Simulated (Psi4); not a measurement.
C4H12Si, charge +1, doublet, geometry from GFN2-xTB (a state made from the parent by changing its charge; the spin is typed, not shown lowest).

Here is a job for Psi4.
```
memory 2 GB

molecule mol {
1 2
C    -0.677119   -1.081810   -1.450413
Si    0.000000    0.000000    0.000000
C     0.219856    1.713502   -0.864912
C    -1.241075   -0.430883    1.416535
C     1.698338   -0.200809    0.898790
H    -1.661246   -0.757846   -1.776100
H    -0.743809   -2.114934   -1.122758
H     0.005245   -1.015457   -2.292511
H     0.498100    2.454373   -0.121379
H    -0.719854    2.002664   -1.325871
H     0.988144    1.687713   -1.632115
H    -2.253937   -0.249097    1.069814
H    -1.162382   -1.468875    1.726231
H    -1.035984    0.202613    2.274306
H     1.750593   -1.189820    1.344075
H     2.499647   -0.090343    0.174323
H     1.835484    0.539008    1.681983
}

set {
  basis sto-3g
  reference uhf
  freeze_core true
  mp2_type conv
  scf_type pk
  puream true
  d_convergence 1e-8
}

energy('mp2')
print_variables()
```

Task: Predict the number of basis functions from MP2/STO-3G (Psi4).

Result: 41

Task: What is the computed SCF-reference <S^2> (MP2/STO-3G)?

Result: 0.781

Task: What is the computed nuclear repulsion energy (MP2/STO-3G)?

Result: 242.1238 Eh

Task: What is the computed MP2 correlation energy (MP2/STO-3G)?

Result: -0.2565 Eh

Task: Estimate the total energy that MP2/STO-3G returns for this input.

Result: -442.2344 Eh

These values belong to the state on which the SCF converged, which isn't shown to be the lowest.
